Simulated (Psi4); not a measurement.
Two rigid molecules brought together: C4H12O3Si ··· H2 (SMILES CO[Si](C)(OC)OC and [H][H]). Monomers: optimised at B3LYP-D3(BJ) (def2-SVP and def2-TZVP), held rigid. Orientation: lowest of the rigid-body minima from ten starts at GFN2-xTB. The monomers approach along the line of their centres of mass (distance R); nothing else relaxes.

- PBE/def2-TZVP, counterpoise-corrected (Psi4)
- PBE-D3(BJ)/def2-TZVP, counterpoise-corrected (Psi4)
- B3LYP-D3(BJ)/def2-TZVP, counterpoise-corrected (Psi4)
- wB97X-D/def2-TZVP, counterpoise-corrected (Psi4)

Interaction energies in kJ/mol; the last columns give the difference from wB97X-D:

| R / Å | PBE/def2-TZVP | PBE-D3(BJ)/def2-TZVP | B3LYP-D3(BJ)/def2-TZVP | wB97X-D/def2-TZVP | PBE/def2-TZVP − wB97X-D/def2-TZVP | PBE-D3(BJ)/def2-TZVP − wB97X-D/def2-TZVP | B3LYP-D3(BJ)/def2-TZVP − wB97X-D/def2-TZVP |
|---|---|---|---|---|---|---|---|
| 2.94 | 3.59 | -0.88 | 0.40 | 0.15 | 3.44 | -1.03 | 0.25 |
| 3.18 | 0.08 | -3.70 | -2.61 | -2.82 | 2.90 | -0.87 | 0.21 |
| 3.37 | -1.10 | -4.35 | -3.31 | -3.47 | 2.37 | -0.88 | 0.17 |
| 3.58 | -1.58 | -4.29 | -3.26 | -3.39 | 1.81 | -0.90 | 0.13 |
| 3.80 | -1.63 | -3.83 | -2.84 | -2.99 | 1.36 | -0.84 | 0.15 |
| 4.03 | -1.47 | -3.21 | -2.31 | -2.51 | 1.04 | -0.71 | 0.20 |
| 4.34 | -1.16 | -2.42 | -1.70 | -1.92 | 0.76 | -0.50 | 0.22 |
| 4.91 | -0.65 | -1.34 | -0.98 | -1.11 | 0.45 | -0.23 | 0.13 |
| 5.57 | -0.32 | -0.67 | -0.56 | -0.58 | 0.26 | -0.09 | 0.02 |
| 6.58 | -0.13 | -0.27 | -0.26 | -0.25 | 0.12 | -0.02 | -0.01 |
| 7.85 | -0.06 | -0.11 | -0.11 | -0.11 | 0.05 | 0.00 | -0.01 |

PBE/def2-TZVP is furthest from wB97X-D/def2-TZVP at 2.94 (3.44 kJ/mol, above); its mean absolute difference over the points is 1.32 kJ/mol.

PBE-D3(BJ)/def2-TZVP is furthest from wB97X-D/def2-TZVP at 2.94 (-1.03 kJ/mol, below); its mean absolute difference over the points is 0.55 kJ/mol.

B3LYP-D3(BJ)/def2-TZVP is furthest from wB97X-D/def2-TZVP at 2.94 (0.25 kJ/mol, above); its mean absolute difference over the points is 0.14 kJ/mol.
